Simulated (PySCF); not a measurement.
Geometry:
```csv
atom,x (Å),y (Å),z (Å)
B1,0.032,-0.066,-2.210
C2,0.015,-0.019,-0.453
N3,0.004,0.007,0.702
C4,-0.006,0.049,2.110
H5,-1.038,-0.060,2.473
H6,0.402,1.010,2.451
H7,0.608,-0.772,2.505
F8,1.359,-0.156,-2.510
F9,-0.556,1.111,-2.563
F10,-0.695,-1.180,-2.502
```

- shielding tensors at B3LYP/pcSseg-1 (GIAO)
- structure optimised with PBE0-D3(BJ)/def2-SVP
- run in PySCF
- gas phase, relativity neglected, rapidly exchanging positions averaged, single conformer

δ = σ(ref) − σ, references computed at the same level: 13C (179.24 ppm) and 1H (31.38 ppm) against TMS; 11B (97.83 ppm) against BF3·OEt2; 15N (263.54 ppm) vs NH3; 19F (171.94 ppm) against CFCl3.

```
    atoms  nucleus  count  δ (ppm)
       B1      11B      1     -3.2
       N3      15N      1    162.8
       C2      13C      1    139.7
       C4      13C      1     25.5
F8/F9/F10      19F      3        ?
 H5/H6/H7       1H      3        ?
```

Complete the table.

Results:


- H5/H6/H7: 3.30 ppm, hydrogen on a carbon bonded to N
- F8/F9/F10: -140.9 ppm, fluorine bonded to B

A carbon bonded to boron is broadened by the quadrupolar boron nucleus and is often missing from a measured spectrum. Shifts are as computed. Against solution values, carbons near 30 ppm lie about +2 ppm off and those near 130 ppm about +6 ppm. Of 1309 compounds with measured shifts, 239 miss one by over three times the rms of a fit or turn the order of signals round; such compounds aren't used in these exercises. Unscaled 19F shifts against computed CFCl3 carry errors that often reach 10 to 50 ppm. Experimental scales use liquid or dissolved standards, which lie at an offset from isolated NH3 (liquid NH3: subtract about 20 ppm). Unscaled 15N shifts of sp2 nitrogen come out 20 to 40 ppm too high even then.

Run time: a run of the B3LYP/pcSseg-1 NMR shielding calculation behind this (10 atoms in its input) needed 9.3 s on one thread of Arm Neoverse V2, with a peak memory of 0.67 GiB. The host was shared with other jobs, which can slow a run.
